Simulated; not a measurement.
Reactions of FH5N2Si (`N[SiH](N)F`).

Gas-phase electronic energies from the program, PBE0-D4/def2-TZVP geometries. CCSD(T)/CBS adds triple-zeta CCSD(T) − MP2 to the extrapolated MP2 energy (def2 sets, frozen cores). This one scheme is used for every species. DFT in def2-TZVPP. No spin–orbit coupling; open shells (•) take unrestricted orbitals. Elements past krypton have def2 core potentials. For Mg, Sn outer-core shells are correlated without core-valence functions, which leaves a few kJ/mol of doubt a bond. Each species was taken in one conformer, which may not be the lowest.

```
                                                                       reaction  r2SCAN-D4 (kJ/mol)  ωB97X-V (kJ/mol)  MP2/CBS(def2) (kJ/mol)  PBE-D4 (kJ/mol)  CCSD(T)/CBS(def2) (kJ/mol)
                                    `N[SiH](N)F` + `CBO` → `CBO[SiH](N)F` + NH₃                 -35               -35                     -36              -30                         -37
`N[SiH](N)F` + `O[SiH]([SiH3])N[SiH3]` → `N[SiH](N)[SiH3]` + `O[SiH](F)N[SiH3]`                   4                 5                       5                6                           4
                                `N[SiH](N)F` + `[OH]`• → `[NH][SiH](N)F`• + H₂O                 -19               -11                     -19              -29                         -16
                                    `N[SiH](N)F` + CH₃NH₂ → `CN[SiH](N)N` + H–F                 101               100                      91               91                          94
                     `N[SiH](N)F` + `BC(C)F` → `B[C@@H](F)[Si@@H](N)F` + CH₃NH₂                 114               114                     126              101                         121
        `N[SiH](N)F` + `C[N](C)[Mg][NH2]` → `CN(C)[SiH](N)F` + `[NH2][Mg][NH2]`                 -14               -17                     -14              -14                         -14
                      `N[SiH](N)F` + `B[SiH](C)S` → `B[SiH](N)F` + `C[SiH](N)S`                  22                19                      21               18                          21
                 `N[SiH](N)F` + `N[SiH](S)Cl` → `N[Si@H](F)S[Si@@H](N)Cl` + NH₃                   1                 4                       0               -5                           4
                            `N[SiH](N)F` + `N[SiH3]` → `N[SiH](N)N[SiH3]` + H–F                  89                88                      79               80                          81
                    `N[SiH](N)F` + `OB[O][SnH3]` → `N[SiH](F)[O][SnH3]` + `NBO`                 -31               -31                     -31              -30                         -31
```

Largest T1 diagnostic: 0.014, for `OB[O][SnH3]`.

Wall times of runs on species here (2 to 15 atoms): PBE0-D4/def2-TZVPP single point (28 runs), 0.15 to 12 s each on 2 to 4 threads, plus one NVIDIA H100 GPU for 4 of the runs; r2SCAN-D4/def2-TZVPP single point (28 runs), 0.45 to 13 s each on 2 to 4 threads, plus one NVIDIA H100 GPU for 4 of the runs; CCSD(T)/def2-TZVPP single point (28 runs), 0.25 s to 17 min each on 2 to 4 threads, plus one NVIDIA H100 GPU for 6 of the runs; PBE0-D4/def2-TZVP vibrational analysis (18 runs), 0.8 s to 5.8 min each on 2 to 4 threads. They ran on various AMD EPYC, Arm Neoverse and Intel Xeon processors (where recorded). Some hosts and some GPUs were shared, and the program was a development build.
